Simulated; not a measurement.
`C[Se]C#N` + `C=N` → `C=NC#N` + `C[SeH]` at 298.15 K and 1 bar (substitution at a C–Se bond).

Isolated molecules relaxed with PBE0-D4/def2-TZVP; ΔE leaves out vibrations. CCSD(T)/CBS is the MP2 limit (def2-TZVPP, def2-QZVPP) plus CCSD(T) − MP2 in def2-TZVPP, frozen cores. This one scheme is used for every species. For Se outer-core shells are correlated without core-valence functions, which leaves a few kJ/mol of doubt a bond. Scalar relativity is left out up to krypton.

```
   species  CCSD(T)/CBS energy (Eh)  H − E (kJ/mol)  S (J/(mol·K))
`C[Se]C#N`              -2533.28551           136.5          312.5
     `C=N`                -94.52360           115.3          227.0
  `C=NC#N`               -186.64420           115.9          268.4
  `C[SeH]`              -2441.15625           129.5          267.5
```

H − E and S are ideal-gas, rigid-rotor, harmonic terms from PBE0-D4/def2-TZVP. 1 Eh = 2625.50 kJ/mol, R = 8.31446 J/(mol·K).

Problem. By hand: ΔE, ΔH, ΔS and ΔG.

Solution. ΔE = (-186.64420) + (-2441.15625) − (-2533.28551) − (-94.52360) = 0.00866 Eh = 22.7 kJ/mol. Δ(H − E) = 115.9 + 129.5 − 136.5 − 115.3 = -6.4, so ΔH = 16.3 kJ/mol. ΔS = 268.4 + 267.5 − 312.5 − 227.0 = -3.6 J/(mol·K). ΔG = 16.3 − 298.15 × (-3.6)/1000 = 17.4 kJ/mol.

Problem. By hand: the equilibrium constant, and the temperature at which ΔG would vanish if ΔH and ΔS stayed fixed.

Solution. log₁₀ K = −ΔG/(RT ln 10) = -3.0. ΔH and −TΔS have one sign here, so there is no such temperature. One of them is within its doubt of zero, so this could turn.

The number of gas molecules stays the same, so ΔS is small and ΔH decides. A doubt of 5 kJ/mol in ΔE shifts log₁₀ K by 0.9 here. These are equilibria of isolated gas molecules and say nothing of rates. Largest T1 diagnostic: 0.016 (customary marks: 0.02 for closed shells, 0.045 for open ones).

Wall times of runs on species here (5 to 7 atoms): PBE0-D4/def2-TZVPP single point (4 runs), 0.8 to 2.5 s each; MP2/def2-QZVPP single point (3 runs), 9 to 17 s each; PBE0-D4/def2-TZVP relaxation (4 runs), 8.5 to 20 s each; CCSD(T)/def2-TZVPP single point (4 runs), 2.5 to 67 s each; CCSD(T)/def2-QZVPP single point, 21 s; PBE0-D4/def2-TZVP vibrational analysis (4 runs), 11 to 85 s each. They ran on 2 threads of Arm Neoverse V2 (where recorded). Some hosts were shared, so the times are rough. The program was a development build.
